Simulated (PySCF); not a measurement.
**Frontier levels across methods**

CH5BCl2OSi.
Z-matrix (Å and degrees, PBE0-D3(BJ)/def2-SVP geometry), rows numbered from 1:
```
C 
O   1  1.3996
Si  2  1.6655  1  124.22
B   3  2.0149  2  107.96  1  -175.63
Cl  4  1.7518  3  118.65  2   175.51
Cl  4  1.7416  3  122.40  2    -4.82
H   1  1.1066  2  112.12  3    55.71
H   1  1.1006  2  108.76  3   174.96
H   1  1.1058  2  112.01  3   -65.80
H   3  1.5009  2  111.27  1    63.81
H   3  1.5007  2  110.68  1   -55.00
```

Basis pcSseg-1 throughout (PySCF), one geometry. The structure is a single PBE0-D3(BJ)/def2-SVP conformer in the gas phase; no vibrational or solvent corrections.

Question: How do the orbital energies, the gap and the dipole change with the method?

Answer: 
| method | kind | HOMO (eV) | LUMO (eV) | gap (eV) | μ (D) | SCF cycles |
| --- | --- | --- | --- | --- | --- | --- |
| BLYP | GGA | -6.53 | -2.78 | 3.75 | 1.46 | 15 |
| PBE | GGA | -6.64 | -3.00 | 3.63 | 1.48 | 15 |
| OPBE | GGA | -6.64 | -2.95 | 3.70 | 1.52 | 15 |
| B97-D | GGA | -6.70 | -2.83 | 3.87 | 1.55 | 15 |
| LDA | LDA | -6.74 | -3.23 | 3.51 | 1.58 | 14 |
| BP86 | GGA | -6.77 | -3.08 | 3.68 | 1.55 | 15 |
| KT2 | GGA | -6.77 | -3.00 | 3.77 | 1.54 | 16 |
| KT3 | GGA | -6.80 | -2.94 | 3.87 | 1.49 | 15 |
| B97-2 | global hybrid | -7.95 | -2.15 | 5.80 | 1.72 | 13 |
| B3LYP | global hybrid | -7.95 | -2.27 | 5.68 | 1.67 | 13 |
| PBE0 | global hybrid | -8.20 | -2.15 | 6.05 | 1.73 | 13 |
| mPW1PW91 | global hybrid | -8.25 | -2.16 | 6.09 | 1.75 | 13 |
| BHandHLYP | global hybrid | -9.54 | -1.07 | 8.47 | 1.91 | 12 |
| CAM-B3LYP | range-separated hybrid | -9.61 | -0.96 | 8.65 | 1.80 | 12 |
| wB97X-D | range-separated hybrid | -10.13 | -0.35 | 9.78 | 1.88 | 14 |
| LC-wPBE | range-separated hybrid | -10.97 | 0.07 | 11.03 | 1.93 | 14 |
| HF | Hartree–Fock | -11.42 | 1.47 | 12.89 | 2.21 | 11 |

The HOMO spans 4.89 eV, from BLYP down to HF, and the gap runs from 3.51 eV (LDA) to 12.89 eV (HF). Over the methods BLYP (0 %), PBE (0 %), OPBE (0 %), B97-D (0 %), LDA (0 %), BP86 (0 %), KT2 (0 %), KT3 (0 %), B97-2 (21 %), B3LYP (20 %), PBE0 (25 %), mPW1PW91 (25 %), BHandHLYP (50 %), HF (100 %), a straight line through the gap against the share of exact exchange rises by 0.92 eV for each 10 % (correlation coefficient 0.999). The dipole ranges from 1.46 D (BLYP) to 2.21 D (HF). This basis has no diffuse functions.

Cost: 16 timed runs behind this (inputs of 11 atoms) needed 6.9 to 29 s of wall time each (median 16 s), on one thread of Arm Neoverse V2. For example: HF/pcSseg-1 NMR shielding, 6.9 s; mPW1PW91/pcSseg-1 NMR shielding, 12 s; B3LYP/pcSseg-1 NMR shielding, 13 s; BP86/pcSseg-1 NMR shielding, 16 s; KT3/pcSseg-1 NMR shielding, 17 s; LC-wPBE/pcSseg-1 NMR shielding, 29 s. Each time covers all that its run computed. The hosts were shared with other jobs, which can slow a run.
